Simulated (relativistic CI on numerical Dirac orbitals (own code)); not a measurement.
# Energy levels of Hs29+

Method of calculation: Dirac-Coulomb-Breit CI, KLI orbitals optimised for each configuration, model QED, unscaled Slater integrals (own radial code, finite nucleus).

Configuration list (outside the closed core [Kr] 4d10 4f14): 5s²5p⁶5d¹⁰5f, 5s²5p⁶5d¹⁰6s, 5s²5p⁶5d¹⁰6p, 5s²5p⁶5d¹⁰5g, 5s²5p⁶5d⁹5f², 5s²5p⁶5d¹⁰6d, 5s²5p⁶5d⁹5f6s, 5s²5p⁶5d⁹5f5g, 5s²5p⁵5d¹⁰5f², 5s²5p⁶5d¹⁰7s, 5s²5p⁶5d¹⁰6f, 5s²5p⁶5d⁹5f6p, 5s²5p⁶5d¹⁰7p, 5s²5p⁵5d¹⁰5f5g, 5s²5p⁶5d¹⁰6g, 5s²5p⁶5d¹⁰7d, 5s5p⁶5d¹⁰5f², 5s²5p⁶5d¹⁰8s, 5s²5p⁵5d¹⁰5f6s, 5s²5p⁶5d¹⁰8p. Double excitations out of closed p, d and f shells are left out; levels of such configurations are missing from the list, as are those of other unlisted configurations, and high levels can miss mixing partners.

The lowest level is 5s²5p⁶5d¹⁰5f ²F°5/2, with 100 % of that term; Hund's rules for 5s²5p⁶5d¹⁰5f give ²F° with J = 5/2, in agreement.

| No. | Configuration | Term | J | E (cm⁻¹) | % | Landé g | Lifetime (s) | jj configuration (%) |
| --- | --- | --- | --- | --- | --- | --- | --- | --- |
| 1 | 5s²5p⁶5d¹⁰5f | ²F° | 5/2 | 0 | 100 | 0.854 |  | 5f5/2 (100) |
| 2 | 5s²5p⁶5d¹⁰5f | ²F° | 7/2 | 54539 | 100 | 1.140 | 5.35e-04 | 5f7/2 (100) |
| 3 | 5s²5p⁶5d¹⁰6s | ²S | 1/2 | 103312 | 99 | 1.999 | 3.17e+04 | 6s (99) |
| 4 | 5s²5p⁶5d¹⁰6p | ²P° | 1/2 | 481215 | 99 | 0.663 | 6.21e-11 | 6p1/2 (99) |
| 5 | 5s²5p⁶5d¹⁰6p | ²P° | 3/2 | 1030845 | 99 | 1.332 | 4.56e-12 | 6p3/2 (99) |
| 6 | 5s²5p⁶5d⁹5f² | ⁴F | 3/2 | 1445038 | 88 | 0.460 | 2.53e-07 | 5d5/2^5 5f5/2^2 (89) |
| 7 | 5s²5p⁶5d⁹5f² | ⁴F | 5/2 | 1445061 | 43 | 0.937 | 8.73e-09 | 5d5/2^5 5f5/2^2 (95) |
| 8 | 5s²5p⁶5d⁹5f² | ⁴G | 7/2 | 1459621 | 36 | 1.006 | 3.03e-09 | 5d5/2^5 5f5/2^2 (90) |
| 9 | 5s²5p⁶5d⁹5f² | ²K | 13/2 | 1473773 | 43 | 0.976 | 4.02e+01 | 5d5/2^5 5f5/2^2 (99) |
| 10 | 5s²5p⁶5d⁹5f² | ⁴H | 9/2 | 1478237 | 32 | 1.004 | 7.97e-10 | 5d5/2^5 5f5/2^2 (93) |
| 11 | 5s²5p⁶5d⁹5f² | ⁴G | 5/2 | 1479473 | 25 | 1.017 | 2.77e-09 | 5d5/2^5 5f5/2^2 (91) |
| 12 | 5s²5p⁶5d⁹5f² | ⁴I | 11/2 | 1489095 | 32 | 0.978 | 6.94e-03 | 5d5/2^5 5f5/2^2 (97) |
| 13 | 5s²5p⁶5d⁹5f² | ⁴F | 7/2 | 1491637 | 36 | 1.161 | 2.40e-09 | 5d5/2^5 5f5/2 5f7/2 (90) |
| 14 | 5s²5p⁶5d⁹5f² | ⁴D | 3/2 | 1493809 | 42 | 1.100 | 7.16e-10 | 5d5/2^5 5f5/2^2 (85) |
| 15 | 5s²5p⁶5d⁹5f² | ⁴G | 7/2 | 1498182 | 40 | 1.030 | 1.10e-08 | 5d5/2^5 5f5/2^2 (86) |
| 16 | 5s²5p⁶5d⁹5f² | ⁴F | 9/2 | 1504784 | 46 | 1.213 | 9.88e-10 | 5d5/2^5 5f5/2 5f7/2 (89) |
| 17 | 5s²5p⁶5d⁹5f² | ⁴P | 1/2 | 1505146 | 57 | 1.725 | 5.05e-08 | 5d5/2^5 5f5/2^2 (83) |
| 18 | 5s²5p⁶5d⁹5f² | ⁴H | 9/2 | 1513250 | 27 | 1.010 | 1.01e-09 | 5d5/2^5 5f5/2^2 (91) |
| 19 | 5s²5p⁶5d⁹5f² | ⁴F | 5/2 | 1513648 | 38 | 0.961 | 1.97e-10 | 5d5/2^5 5f5/2 5f7/2 (88) |
| 20 | 5s²5p⁶5d⁹5f² | ⁴D | 7/2 | 1513802 | 36 | 1.116 | 2.68e-09 | 5d5/2^5 5f5/2 5f7/2 (67) |
| 21 | 5s²5p⁶5d⁹5f² | ⁴K | 15/2 | 1513923 | 72 | 1.088 | 6.55e-04 | 5d5/2^5 5f5/2 5f7/2 (100) |
| 22 | 5s²5p⁶5d⁹5f² | ⁴H | 11/2 | 1520673 | 47 | 1.170 | 3.74e-04 | 5d5/2^5 5f5/2 5f7/2 (95) |
| 23 | 5s²5p⁶5d⁹5f² | ²G | 7/2 | 1525656 | 32 | 0.940 | 2.21e-09 | 5d5/2^5 5f5/2 5f7/2 (67) |
| 24 | 5s²5p⁶5d⁹5f² | ⁴H | 13/2 | 1527135 | 46 | 1.141 | 1.38e-03 | 5d5/2^5 5f5/2 5f7/2 (96) |
| 25 | 5s²5p⁶5d⁹5f² | ²L | 17/2 | 1531236 | 51 | 1.113 | 1.60e-02 | 5d5/2^5 5f5/2 5f7/2 (86) |
| 26 | 5s²5p⁶5d⁹5f² | ²F | 5/2 | 1532255 | 31 | 1.084 | 6.94e-10 | 5d5/2^5 5f5/2 5f7/2 (86) |
| 27 | 5s²5p⁶5d⁹5f² | ²H | 9/2 | 1532566 | 44 | 1.004 | 1.17e-10 | 5d5/2^5 5f5/2 5f7/2 (71) |
| 28 | 5s²5p⁶5d⁹5f² | ⁴G | 9/2 | 1540881 | 46 | 1.114 | 7.56e-10 | 5d5/2^5 5f5/2 5f7/2 (82) |
| 29 | 5s²5p⁶5d⁹5f² | ²D | 3/2 | 1542091 | 65 | 0.949 | 1.60e-09 | 5d5/2^5 5f5/2 5f7/2 (89) |
| 30 | 5s²5p⁶5d⁹5f² | ⁴I | 13/2 | 1542254 | 44 | 1.060 | 3.20e-04 | 5d5/2^5 5f5/2 5f7/2 (99) |

Energies count from the lowest computed level; ° marks odd parity; lifetimes are radiative, by E1, M1, E2, M2, E3 decay to levels of this space only. Filled j subshells are mostly left out of the jj labels.

The mean weight of the leading LS term, summed over parents, in these 30 levels is 53 %, and that of the leading jj configuration (from the same eigenvectors) 90 %, so jj coupling describes them better and the LS labels are nominal.

At this charge transitions that keep the count of f electrons are usually good to a few per cent. Terms inside the open d or f shell come out 10 to 20 % too wide with unscaled integrals. Levels that differ in their count of f electrons can be misplaced by several ten thousand cm⁻¹, since the correlation energy of f electrons is missing or only estimated; rates across such gaps can be off by orders of magnitude.

LS names give the leading component of a level, which can be under half, so a name can repeat, a term be missing and a line seem to break the LS rules.

Timing: the calculation behind this took 2.3 s on one thread of Intel Xeon 6975P-C (Granite Rapids). The host was shared with other jobs.
